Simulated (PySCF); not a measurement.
C4H12GeSi.
Atom-mapped SMILES: `[CH2:1]=[C:2]([CH3:3])[Ge@H:4]([CH3:5])[SiH3:6]` (hydrogens: H7, H8 on C1; H9, H10, H11 on C3; H12 on Ge4; H13, H14, H15 on C5; H16, H17, H18 on Si6)

Geometry (GFN2-xTB, Å), atoms numbered from 1 in this order:
```
atom  x, y, z in Å
C1    -1.559   -1.365    1.414
C2    -0.966   -0.784    0.384
C3    -1.401   -1.031   -1.026
Ge4    0.562    0.449    0.612
C5    -0.043    2.259    0.064
Si6    2.491   -0.236   -0.548
H7    -2.393   -2.043    1.299
H8    -1.230   -1.182    2.425
H9    -0.570   -1.437   -1.605
H10   -2.236   -1.728   -1.075
H11   -1.700   -0.093   -1.494
H12    0.765    0.530    2.121
H13   -0.246    2.293   -1.004
H14    0.719    3.003    0.281
H15   -0.951    2.542    0.590
H16    2.699    0.591   -1.740
H17    2.361   -1.624   -0.996
H18    3.688   -0.136    0.285
```

The closed-shell ground state was solved at several levels (PySCF, density fitting, gas phase). The calculation is non-relativistic and has no spin–orbit coupling, an omission that weighs most on germanium.

```
          level  basis functions  total energy (Eh)  HOMO (eV)  LUMO (eV)  gap (eV)  dipole (D)
B3LYP/def2-SVPD              238         -2525.7344      -7.10      -0.31      6.79        0.63
  PBE0/pcSseg-1              193         -2525.2857      -7.32      -0.04      7.28        0.61
```

Question: What might PBE0/def2-SVPD (238 basis functions) give for the same quantities?

Answer: Total energy -2525.0788 Eh, HOMO -7.32 eV, LUMO -0.11 eV, gap 7.21 eV, dipole 0.65 D.

Question: Over all these levels, which gives the widest orbital gap and which the narrowest?

Answer: PBE0/pcSseg-1 (global hybrid, 25 % exact exchange) has the widest, 7.28 eV, and B3LYP/def2-SVPD (global hybrid, 20 % exact exchange) the narrowest, 6.79 eV. Functional and basis both differ between the two, so the spread mixes both effects.

Question: How far do the dipole and the HOMO energy spread over the levels?

Answer: The dipole runs from 0.61 to 0.65 D (mean 0.63 D) and the HOMO from -7.32 to -7.10 eV.

One conformer stands for the species.

Wall time of the runs with 18 atoms in the input: PBE0/pcSseg-1 NMR shielding, 45 s on one thread of Arm Neoverse V2; TDDFT PBE0/def2-SVPD, 69 s on one thread of Arm Neoverse V2; TDDFT B3LYP/def2-SVPD, 2.5 min on one thread of Intel Xeon at 2.5 GHz. This isn't a like-for-like benchmark. The hosts were shared with other jobs.
